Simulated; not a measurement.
System: C4H2, charge 0, singlet. C4H2 (SMILES C(#C)C#C).
B3LYP-D3(BJ)/def2-TZVP minimum from the program:
```xyz
6

C      0.0000     0.0000    -1.8866
C      0.0000     0.0000    -0.6818
C      0.0000     0.0000     0.6818
C      0.0000     0.0000     1.8866
H      0.0000     0.0000    -2.9488
H      0.0000     0.0000     2.9488
```
Charge 0, spin multiplicity 1.

Total energies in hartree. UHF or UKS for unpaired electrons; spin-orbit terms are left out. Correlated methods leave the cores frozen. No relativity. For partners of very few electrons the exact lower level stands in for a higher one. The restricted determinant of C4H2 (C#CC#C, singlet) is unstable towards broken spin symmetry in at least one set run.

```tsv
species	HF/cc-pVTZ	CCSD(T)/cc-pVTZ	HF/cc-pVQZ	CCSD(T)/cc-pVQZ	CCSD(T)/cc-pVDZ	CCSDT(Q)/cc-pVDZ
1: C4H2 (SMILES C#CC#C)	-152.55140	-153.19580	-152.56078	-153.23787	-153.04748	-153.05037
2: C (triplet)	-37.69157	-37.78076	-37.69331	-37.78654	-37.76038	-37.76071
3: H (doublet)	-0.49981	-0.49981	-0.49995	-0.49995	-0.49928	-0.49928
```

Q: Work out the enthalpy of formation at 298 K (by atomisation, with harmonic B3LYP-D3(BJ) thermal terms and the atoms' measured values of the G2/97 table; no spin-orbit terms) in kcal/mol: take Hartree-Fock from cc-pVQZ, extrapolate the CCSD(T) correlation energy as X^-3 (X = 3, 4), and add CCSDT(Q) - CCSD(T) in cc-pVDZ. The further terms named in the bracket sum to +1.28602 hartree. 1 hartree = 627.51 kcal/mol.

A: 
Species 1: correlation (64·(-0.67709) - 27·(-0.64440))/37 = -0.70094; step -0.00289; E1 = -152.56078 + (-0.70094) + (-0.00289) = -153.26461
Species 2: correlation (64·(-0.09323) - 27·(-0.08919))/37 = -0.09618; step -0.00033; E2 = -37.69331 + (-0.09618) + (-0.00033) = -37.78982
Species 3: correlation (64·(0.00000) - 27·(0.00000))/37 = 0.00000; step +0.00000; E3 = -0.49995 + (0.00000) + (+0.00000) = -0.49995
+1·E1 -4·E2 -2·E3 +1.28602 = 0.18059 hartree = 113.3 kcal/mol. Measured: 110.0 kcal/mol, 460.4 kJ/mol (Active Thermochemical Tables 1.112 (ions: stationary electron), as tabulated in the package chemicals); atomic spin-orbit terms, which the calculations lack, would raise the computed values. The composite differs from it by +3.3 kcal/mol; core, relativistic and spin-orbit terms are not in it. Core-valence correlation strengthens the bonds, so including it would lower the computed value. The tabulated value was not checked at its source.
